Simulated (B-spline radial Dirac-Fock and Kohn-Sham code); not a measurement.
# Form factor and incoherent scattering function of Lr⁵³⁺

System: Lr⁵³⁺, configuration 1s2 2s2 2p6 3s2 3p6 3d10 4s2 4p6 4d10 4f4.

Input of the calculation (task.json; shells as n, l, electrons):

```json
{"items": [{
  "Z": 103,
  "q": 53,
  "cfg": [[1, 0, 2], [2, 0, 2], [2, 1, 6], [3, 0, 2], [3, 1, 6], [3, 2, 10], [4, 0, 2], [4, 1, 6], [4, 2, 10], [4, 3, 4]],
  "A": 266,
  "rrms": 5.9465,
  "do": ["scatter"],
  "s": [0.0, 0.07, 0.09, 0.11, 0.14, 0.17, 0.21, 0.26, 0.32, 0.39, 0.48, 0.6, 0.74, 0.92, 1.13, 1.4, 1.73, 2.14, 2.65, 3.28, 4.05, 5.01, 6.2],
  "pz": [0, 0.1, 0.2, 0.3, 0.4, 0.5, 0.6, 0.8, 1.0, 1.2, 1.4, 1.6, 1.8, 2.0, 2.5, 3.0, 4.0, 5.0, 7.0, 10.0, 15.0, 20.0, 30.0, 40.0, 60.0, 100.0],
  "hv_scatter": [1000, 5000, 8047.8, 10000, 20000, 30000, 50000, 200000]
}]}
```

Command: `python xray_run.py task.json out`

Method: relativistic Hartree-Fock (Dirac-Fock) wave functions, averaged over the configuration. Computed with a radial B-spline solver. f₀ is the Fourier transform of the spherical electron density, S the Waller-Hartree incoherent function, and s = sin θ/λ.

```
s (Å⁻¹)      f₀       S
      0  50.000   0.000
   0.07  49.922   0.060
   0.09  49.871   0.099
   0.11  49.808   0.147
   0.14  49.690   0.238
   0.17  49.543   0.350
   0.21  49.306   0.531
   0.26  48.942   0.808
   0.32  48.410   1.209
   0.39  47.666   1.765
   0.48  46.529   2.603
    0.6  44.736   3.897
   0.74  42.328   5.587
   0.92  38.903   7.907
   1.13  34.734  10.636
    1.4  29.595  13.962
   1.73  24.266  17.624
   2.14  19.503  21.622
   2.65  15.930  25.882
   3.28  13.300  30.073
   4.05  10.752  33.808
   5.01   8.049  37.114
    6.2   5.958  40.081
```

f₀ starts at the number of electrons, 50, and has fallen to half at s ≈ 1.68 Å⁻¹. The sum of ⟨r²⟩ over the electrons is 2.158 bohr².
